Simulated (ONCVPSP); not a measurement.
**Logarithmic derivatives: protactinium (Pa), ONCV**

* Element: protactinium (Pa)
* Generator: ONCVPSP 4.0.1
* Type: optimised norm-conserving Vanderbilt (ONCV)
* Functional: LDA (Perdew-Wang 92)
* Relativity: scalar-relativistic
* Frozen core: [Xe] 4f14 5d10
* Valence charge: 13
* Reference configuration: 5f2 6s2 6p6 6d1 7s1 (charge +1)
* Partial waves: 6s+7s: rc 2.10 bohr, ncon 3, nbas 7, qcut 4.8 1/bohr, 3 projectors, debl 1.1 Ha; 6p: rc 1.90 bohr, ncon 4, nbas 7, qcut 4.9 1/bohr, 2 projectors, debl 2.7 Ha; 6d: rc 4.00 bohr, ncon 3, nbas 7, qcut 3.1 1/bohr, 2 projectors, debl 2.4 Ha; 5f: rc 1.65 bohr, ncon 4, nbas 8, qcut 9.9 1/bohr, 2 projectors, debl 3.8 Ha
* Local potential: polynomial inside 1.55 bohr (lpopt 5, dvloc0 2 Ha)
* Core correction: none

The phase is arctan(r·R′/R) of the radial function R(r), unwrapped; energies in Ha, scanned from -3 to 5 Ha. A pole is an energy at which the radial function vanishes at the test radius. The pseudo phase is shifted by a multiple of π to meet the all-electron one at the reference energy, and phase errors are pseudo minus all-electron; the curves can meet again beyond the range given. Levels narrower than the energy grid can be missing from the lists of poles.

| channel | radius (bohr) | reference energy (Ha) | poles, all-electron | poles, pseudo | unbroken range about the reference energy with phases within 0.05 rad | phase error 1 Ha above the reference energy (rad) |
| --- | --- | --- | --- | --- | --- | --- |
| s | 2.13 | -0.35 | -1.37 | -1.37 | below 3.4 | +0.000 |
| p | 1.92 | -1.05 | 0.79 | 0.79 | below 3.5 | -0.000 |
| d | 4.06 | -0.29 | -0.16, 1.28, 3.58 | -0.16, 1.35, 4.16 | -0.4 to 0.1 | +0.016 |
| f | 1.68 | -0.31 | 0.74 | 0.74 | the whole range | +0.000 |

Note: no bound ghost flagged; GHOST(+) flagged for d at 21.4 eV, s at 93.3 eV, p at 137.3 eV.

Phases in the s channel:

```
E (Ha)  all-electron  pseudo
 -2.98         1.012   1.012
 -2.76         0.819   0.819
 -2.54         0.386   0.386
 -2.32        -0.451  -0.450
 -2.10        -1.063  -1.063
 -1.88        -1.331  -1.331
 -1.66        -1.466  -1.466
 -1.44        -1.550  -1.550
 -1.22        -1.610  -1.610
 -1.00        -1.658  -1.658
 -0.78        -1.702  -1.702
 -0.56        -1.744  -1.744
 -0.34        -1.788  -1.788
 -0.12        -1.838  -1.838
  0.10        -1.899  -1.899
  0.32        -1.979  -1.979
  0.54        -2.093  -2.093
  0.76        -2.268  -2.268
  0.98        -2.558  -2.558
  1.20        -3.018  -3.018
  1.42        -3.543  -3.542
  1.64        -3.924  -3.924
  1.86        -4.154  -4.154
  2.08        -4.294  -4.294
  2.30        -4.386  -4.386
  2.52        -4.451  -4.451
  2.74        -4.499  -4.500
  2.96        -4.537  -4.537
  3.18        -4.567  -4.569
  3.40        -4.592  -4.610
  3.62        -4.613  -4.609
  3.84        -4.631  -4.629
  4.06        -4.647  -4.646
  4.28        -4.662  -4.660
  4.50        -4.675  -4.674
  4.72        -4.687  -4.686
  4.94        -4.699  -4.698
```

The ONCVPSP run behind this took 5.8 s of wall time on one thread (processor not recorded).
